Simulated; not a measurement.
A set of 12 reactions (substitution), with CCSD(T)/CBS values in kJ/mol:

```tsv
reaction	ΔE
`CCSC` + CH₃NH₂ → `CNCSC` + CH₄	11.5
`CCOCOC(=O)CC` + `CCO` → `CCOCOCC` + `CCC(=O)O`	-11.2
`FC(Cl)C[SiH3]` + HBr → `FC(Cl)CBr` + SiH₄	53.9
`CC[SiH2]P` + `[NH2][SbH][OH]` → `C[O][SbH][NH2]` + `C[SiH2]P`	41.8
`CCSC` + `[F][AlH][SH]` → `C[S][AlH][F]` + `CCS`	16.3
`CCSC` + `CBO` → `CBOCC` + CH₃SH	38.0
`C#CCCCCC` + `CCO` → `C#CCOCC` + `CCCC`	41.8
`CC1=C[SiH]1F` + `C[O][Ge][SH]` → `C[O][Ge][S]C` + `F[SiH]1C=C1`	29.2
`C=CC[SiH3]` + `O[Si](F)(F)F` → `C=CO[Si](F)(F)F` + `C[SiH3]`	37.1
`N=C(S)[TeH]` + NH₃ → `N=C(N)S` + H₂Te	-11.6
`ClC(Cl)=[Se]` + `N[SiH3]` → `[SiH3]NC(Cl)=[Se]` + HCl	-82.0
`COB(Br)C(C)C` + `C[O][In]([OH])[OH]` → `C[O][In]([OH])[O]C(C)C` + `COBBr`	58.8
```

Calculated with an electronic-structure code (gas phase, PBE0-D4/def2-TZVP geometries, no zero-point term in ΔE). CCSD(T)/CBS is the MP2 limit (def2-TZVPP, def2-QZVPP) plus CCSD(T) − MP2 in def2-TZVPP, frozen cores. This one scheme is used for every species. DFT in def2-TZVPP. B3LYP here is the variant with VWN-RPA as its local correlation; programs differ in this. def2 core potentials past Kr. For Br, Ge, In, Sb, Se, Te outer-core shells are correlated without core-valence functions, which leaves a few kJ/mol of doubt a bond. Scalar relativity is left out up to krypton. Each species was taken in one conformer, which may not be the lowest.

(1) Give the mean, mean absolute and largest difference (level minus CCSD(T)/CBS, kJ/mol) for: r2SCAN-D4, B3LYP-D4, ωB97X-V, B2PLYP, r2SCAN, B3LYP, HF/def2-TZVPP, MP2/def2-TZVPP, CCSD/def2-TZVPP, CCSD(T)/def2-TZVPP, HF/def2-QZVPP, MP2/def2-QZVPP, SCS-MP2/def2-QZVPP, MP2/CBS(def2). (Best estimate.)

The largest T1 diagnostic in the set is 0.017, for `C[O][In]([OH])[OH]` (customary mark 0.02).

CCSD(T)/CBS is a level of theory with its own doubt, and the functionals carry their triple-zeta basis error, so these figures describe this set and don't rank the functionals.

## Answers

(1) Computed: 
| level | mean | mean absolute | largest |
| --- | --- | --- | --- |
| r2SCAN-D4 | -4.1 | 5.2 | -13.9 |
| B3LYP-D4 | -4.9 | 5.6 | -11.1 |
| ωB97X-V | -5.0 | 5.4 | -19.4 |
| B2PLYP | -3.7 | 4.1 | -10.5 |
| r2SCAN | -4.3 | 5.3 | -14.6 |
| B3LYP | -5.8 | 6.9 | -16.4 |
| HF/def2-TZVPP | -9.0 | 10.7 | -33.0 |
| MP2/def2-TZVPP | 1.4 | 2.1 | 6.2 |
| CCSD/def2-TZVPP | -2.7 | 3.3 | -12.0 |
| CCSD(T)/def2-TZVPP | -2.3 | 2.5 | -7.1 |
| HF/def2-QZVPP | -8.7 | 10.6 | -31.6 |
| MP2/def2-QZVPP | 2.9 | 3.1 | 7.2 |
| SCS-MP2/def2-QZVPP | 0.4 | 1.4 | 4.5 |
| MP2/CBS(def2) | 3.7 | 3.9 | 8.9 |

Wall times of runs on species here (2 to 21 atoms): PBE0-D4/def2-TZVPP single point (45 runs), 0.2 to 23 s each on 2 to 4 threads, plus one NVIDIA H100 GPU for 5 of the runs; wB97X-V/def2-TZVPP single point (45 runs), 0.6 to 31 s each on 2 to 4 threads, plus one NVIDIA H100 GPU for 5 of the runs; MP2/def2-QZVPP single point (34 runs), 3.5 to 46 s each on 2 to 4 threads, plus one NVIDIA H100 GPU for 8 of the runs; PBE0-D4/def2-TZVP vibrational analysis (34 runs), 1.5 s to 5 min each on 2 to 4 threads. They ran on various AMD EPYC, Arm Neoverse and Intel Xeon processors (where recorded). Some hosts and some GPUs were shared, so the times are rough. The program was a development build.
